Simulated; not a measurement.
Results at the PBE0-D4/def2-TZVP geometry: HOMO–LUMO gap (B3LYP/def2-TZVPP) 7.25 eV; size of the dipole moment (ωB97M-V/def2-TZVPP) 3.60 D; LUMO energy (PBE/def2-TZVPP) -0.19 eV.

Each molecule was computed in one conformer, which needn't be the lowest.

(1) Which molecule gave them?
A. `F[B-](F)(F)[n+]1ccccc1`
B. `CC#[N+][B-](C)(Cl)Cl`
C. `C[O+](C)[GaH-]([CH3])[CH3]`
D. `C[NH2+][Al-]([F])([F])[F]`

## Answers

(1) C. The others give `CC#[N+][B-](C)(Cl)Cl`: 5.83, 9.16, -2.16; `C[NH2+][Al-]([F])([F])[F]`: 9.40, 6.37, -1.07; `F[B-](F)(F)[n+]1ccccc1`: 6.18, 8.10, -3.21.

B3LYP here is the variant with VWN-RPA as its local correlation; programs differ in this.

Wall times of runs on species here: PBE0-D4/def2-TZVP vibrational analysis (3 runs), 2.7 to 7.5 min each. They ran on 3 to 8 threads of AMD EPYC or Arm Neoverse V1 (where recorded), plus one NVIDIA H100 GPU for one of the runs. Some shared hosts and GPUs; development build.
